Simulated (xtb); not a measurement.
Cl2Lu, charge +1, singlet, from a rough starting geometry (GFN-xTB shapes and energies of metal compounds can be far from the true ones) (the multiplicity is a formal guess).

The xtb input:
```
$ xtb mol.xyz --gfn 2 --chrg 1 --opt vtight --json

# file mol.xyz
3

Lu     0.62759999    -0.05115818     0.68360102
Cl     1.00449436     0.34528802    -1.41919396
Cl    -1.67511172    -0.31914956     0.68780538
```

### Question
Give the HOMO-LUMO gap at the level GFN2-xTB (xtb 6.7.1).

### Answer
2.22 eV

### Question
What is the computed total energy at the end of the optimisation (GFN2-xTB)?

### Answer
-9.7038 Eh
